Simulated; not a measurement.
Isomers of CH3AlFNS, relaxed with PBE0-D4/def2-TZVP; electronic energies, one conformer each and not always the lowest. Functionals use def2-TZVPP; CBS adds triple-zeta CCSD(T) − MP2 to the MP2 limit of def2-TZVPP and def2-QZVPP.

(1) Order them by energy at frozen-core CCSD(T)/CBS, lowest first. (An estimate is asked.)
A. `F[CH]1[NH][Al]1[SH]`
B. `[F][Al]1[NH]C[S]1`
C. `F[C]1(S)[NH][AlH]1`
D. `N[C]1(F)[AlH][S]1`

(2) How do B3LYP, HF/CBS(def2), MP2/CBS(def2), PBE0-D4 place them (kcal/mol, against `[F][Al]1[NH]C[S]1`)? (Estimate.)

Results:

(1) B (0.0 kcal/mol), A (81.6 kcal/mol), D (98.5 kcal/mol), C (114.4 kcal/mol).

(2) The calculation gave: 
```
               isomer  B3LYP  HF/CBS(def2)  MP2/CBS(def2)  PBE0-D4
`F[CH]1[NH][Al]1[SH]`   76.6          84.2           85.2     77.8
 `F[C]1(S)[NH][AlH]1`  109.9         119.0          118.0    110.5
  `N[C]1(F)[AlH][S]1`   94.6         103.4          102.0     93.4
```

B3LYP here is the variant with VWN-RPA as its local correlation; programs differ in this.

Wall times of runs on species here (8 atoms): PBE0-D4/def2-TZVPP single point (4 runs), 3.6 to 4.7 s each; PBE0-D4/def2-TZVP vibrational analysis (4 runs), 2.4 to 3.2 min each. They ran on 2 threads of various AMD EPYC and Arm Neoverse processors. The hosts were shared with other jobs. The program was a development build.
